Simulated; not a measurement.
Correlation energies from several functionals, in hartree. Species: Cf75+ [Ar] 3d5; Re [Xe] 4f14 5d5 6s2; Be2+ [He]. All-electron calculation, non-relativistic Kohn-Sham, PBE, spin-polarised, spherical densities, point nucleus. Program: a radial shooting solver on a logarithmic mesh with Libxc functionals. Every spin shell is full or empty, so the densities are truly spherical. Functionals are evaluated on that one density, not self-consistently.

| functional | Cf75+ | Re | Be2+ |
|---|---|---|---|
| PW92 | -3.1269 | -7.6678 | -0.15007 |
| VWN5 | -3.1351 | -7.7000 | -0.15086 |
| PZ | -3.1209 | -7.6677 | -0.14934 |
| Wigner | -1.1990 | -3.9486 | -0.10421 |
| PBEsol | -1.4541 | -5.0207 | -0.058148 |
| LYP | -1.2444 | -3.9926 | -0.049242 |
| TPSS | -1.2482 | -4.4725 | -0.046598 |
| SCAN | -1.2513 | -4.5381 | -0.041501 |

Cost: 3 timed runs behind this took 0.11 to 0.43 s of wall time each, on one thread (processor not recorded).
